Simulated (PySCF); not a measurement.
**Charge-transfer reorganisation: SMILES O=c1ccc(=O)c1=O, C₅H₂O₃**

Molfile (atoms numbered from 1):
```
C5H2O3
     RDKit          3D

 10 10  0  0  0  0  0  0  0  0999 V2000
    2.4511   -0.3373   -0.0621 O   0  0  0  0  0  0  0  0  0  0  0  0
    1.2639   -0.1747   -0.0312 C   0  0  0  0  0  0  0  0  0  0  0  0
    0.1963   -1.2123   -0.0167 C   0  0  0  0  0  0  0  0  0  0  0  0
   -1.0333   -0.6638    0.0161 C   0  0  0  0  0  0  0  0  0  0  0  0
   -0.9730    0.8240    0.0288 C   0  0  0  0  0  0  0  0  0  0  0  0
   -1.8854    1.6010    0.0548 O   0  0  0  0  0  0  0  0  0  0  0  0
    0.5260    1.1773    0.0004 C   0  0  0  0  0  0  0  0  0  0  0  0
    1.0112    2.2669    0.0026 O   0  0  0  0  0  0  0  0  0  0  0  0
    0.4311   -2.2794   -0.0325 H   0  0  0  0  0  0  0  0  0  0  0  0
   -1.9842   -1.2020    0.0321 H   0  0  0  0  0  0  0  0  0  0  0  0
  1  2  2  0
  2  3  1  0
  3  4  2  0
  4  5  1  0
  5  6  2  0
  5  7  1  0
  7  8  2  0
  7  2  1  0
  3  9  1  0
  4 10  1  0
M  END
```

Theory: PySCF 2.14.0, UKS CAM-B3LYP/def2-SV(P) four-point reorganisation energy, gas phase. Geometry: CAM-B3LYP/def2-SV(P).

(1) What is the inner reorganisation energy for hole transfer, with the ionisation energy?

(2) What is the inner reorganisation energy for electron transfer, with the electron affinity?

Answers

(1) λ = 0.368 (surface of the oxidised species) + 0.521 (surface of the starting species) = 0.889 eV. The ionisation energy is 9.62 eV vertical and 9.25 eV adiabatic without zero-point energy; at the relaxed geometry of the oxidised species the two energies differ by 8.73 eV. Largest bond changes: C7–C2 1.541 → 1.665 Å, C5–C7 1.540 → 1.664 Å, C7–O8 1.193 → 1.152 Å, O1–C2 1.199 → 1.167 Å, C5–O6 1.199 → 1.167 Å. ⟨S²⟩ of the relaxed oxidised species 0.759.

(2) λ = 0.418 (surface of the reduced species) + 0.412 (surface of the starting species) = 0.830 eV. The electron affinity is 1.16 eV vertical and 1.58 eV adiabatic without zero-point energy; at the relaxed geometry of the reduced species the two energies differ by 1.99 eV. Largest bond changes: C3–C4 1.347 → 1.422 Å, C4–C5 1.489 → 1.421 Å, C2–C3 1.489 → 1.421 Å, C5–O6 1.199 → 1.236 Å, O1–C2 1.199 → 1.235 Å. ⟨S²⟩ of the relaxed reduced species 0.767.

Run time: the PySCF run behind this (10 atoms in its input) needed 4.8 s on one thread of Arm Neoverse V1, with a peak memory of 0.71 GiB. The host was shared, so the time is rough.
